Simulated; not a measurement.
C3H6BFSi can be A, `C=C1[SiH2]CB1F`, or B, `FC1=C[SiH2]BC1`.

Computed with an electronic-structure code on PBE0-D4/def2-TZVP structures; ΔE is electronic, products minus reactants. CCSD(T)/CBS adds triple-zeta CCSD(T) − MP2 to the extrapolated MP2 energy (def2 sets, frozen cores). DFT in def2-TZVPP. B3LYP here is the variant with VWN-RPA as its local correlation; programs differ in this.

A:

Z-matrix (Å, degrees):
```
Si
C 1 1.879
B 1 2.374 2 41.2
C 1 1.895 2 82.4 3 7.2
H 1 1.489 2 117.6 3 123.5
H 1 1.488 2 114.3 3 -106.8
C 2 1.332 1 140.7 3 -178.3
F 3 1.325 1 169.5 2 -94.3
H 4 1.097 1 110.7 2 103.8
H 4 1.090 1 121.7 2 -128.1
H 7 1.088 2 122.9 1 -1.5
H 7 1.089 2 121.5 1 178.1
```

B:

```xyz
12

F    -1.6206   -0.4422   -1.9560
C    -0.7125   -0.2577   -0.9856
C     0.5319   -0.7239   -1.0875
Si    1.5111   -0.2879    0.4299
B    -0.0768    0.6547    1.2529
C    -1.2229    0.5054    0.1945
H     0.8301   -1.2693   -1.9750
H     2.0116   -1.4798    1.1747
H     2.6951    0.5734    0.1433
H    -0.2414    1.2282    2.2861
H    -1.6052    1.4911   -0.1111
H    -2.1004    0.0078    0.6338
```

Problem. Which is lower in electronic energy at CCSD(T)/CBS, and by how much? (An estimate is asked.)

Solution. The program gave: A, by 45.5 kcal/mol.

Problem. Give E(B) − E(A) in kcal/mol with MP2/def2-TZVPP, ωB97M-V, HF/def2-TZVPP, CCSD/def2-TZVPP, B3LYP-D4, PBE0-D4, PBE-D4. (An estimate is asked.)

Solution. The program gave: MP2/def2-TZVPP 47.8, ωB97M-V 45.1, HF/def2-TZVPP 44.6, CCSD/def2-TZVPP 45.2, B3LYP-D4 45.2, PBE0-D4 43.2, PBE-D4 43.3. None reverses the order clearly.

Largest T1 diagnostic: 0.013.

In def2-TZVPP, CCSD(T) changes the Hartree–Fock value by +0.9 kcal/mol (the triples alone add +0.2 kcal/mol) and MP2 changes it by +3.3 kcal/mol.

Wall times of runs on species here (12 atoms): PBE-D4/def2-TZVPP single point (2 runs), 3.2 to 3.3 s each; PBE0-D4/def2-TZVPP single point (2 runs), 3.7 to 3.8 s each; B3LYP-D4/def2-TZVPP single point (2 runs), 6 to 6.5 s each; wB97M-V/def2-TZVPP single point (2 runs), 15 s each; PBE0-D4/def2-TZVP relaxation (2 runs), 53 to 96 s each; CCSD(T)/def2-TZVPP single point (2 runs), 4.5 to 4.9 min each. They ran on 4 threads of Arm Neoverse V1. The hosts were shared, and the program was a development build.
